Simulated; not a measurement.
`C#[C][SnH3]` + silanol → `[SiH3][O][SnH3]` + acetylene at 700 K and 1 bar (ligand exchange at the Sn–C bond).

Gas-phase electronic energies from the program, PBE0-D4/def2-TZVP geometries. CCSD(T)/CBS adds triple-zeta CCSD(T) − MP2 to the extrapolated MP2 energy (def2 sets, frozen cores). This one scheme is used for every species. Elements past krypton have def2 core potentials. For Sn outer-core shells are correlated without core-valence functions, which leaves a few kJ/mol of doubt a bond.

```csv
species,CCSD(T)/CBS energy (Eh),H − E (kJ/mol),S (J/(mol·K))
`C#[C][SnH3]`,-292.44374,158.7,379.9
`O[SiH3]`,-366.69042,144.6,321.7
`[SiH3][O][SnH3]`,-581.91447,201.4,473.9
`C#C`,-77.22717,102.1,244.4
```

H − E and S are ideal-gas, rigid-rotor, harmonic terms from PBE0-D4/def2-TZVP. 1 Eh = 2625.50 kJ/mol, R = 8.31446 J/(mol·K).

Question: By hand: ΔE, ΔH, ΔS and ΔG.

Answer: ΔE = (-581.91447) + (-77.22717) − (-292.44374) − (-366.69042) = -0.00748 Eh = -19.6 kJ/mol. Δ(H − E) = 201.4 + 102.1 − 158.7 − 144.6 = 0.2, so ΔH = -19.4 kJ/mol. ΔS = 473.9 + 244.4 − 379.9 − 321.7 = 16.7 J/(mol·K). ΔG = -19.4 − 700 × (16.7)/1000 = -31.1 kJ/mol.

Question: By hand: the equilibrium constant, and the temperature at which ΔG would vanish if ΔH and ΔS stayed fixed.

Answer: log₁₀ K = −ΔG/(RT ln 10) = 2.3. ΔH and −TΔS have one sign here, so there is no such temperature.

TΔS isn't small against ΔH here. A doubt of 5 kJ/mol in ΔE shifts log₁₀ K by 0.4 here. Modes under 60 cm⁻¹, often nearly free rotors, make the harmonic entropy too high. These are equilibria of isolated gas molecules and say nothing of rates. Largest T1 diagnostic: 0.014 (customary marks: 0.02 for closed shells, 0.045 for open ones).

Wall times of runs on species here (4 to 9 atoms): PBE0-D4/def2-TZVP relaxation (4 runs), 2.4 to 27 s each; PBE0-D4/def2-TZVP vibrational analysis (4 runs), 6 s to 1.7 min each. They ran on 2 threads (processor not recorded). The program was a development build.
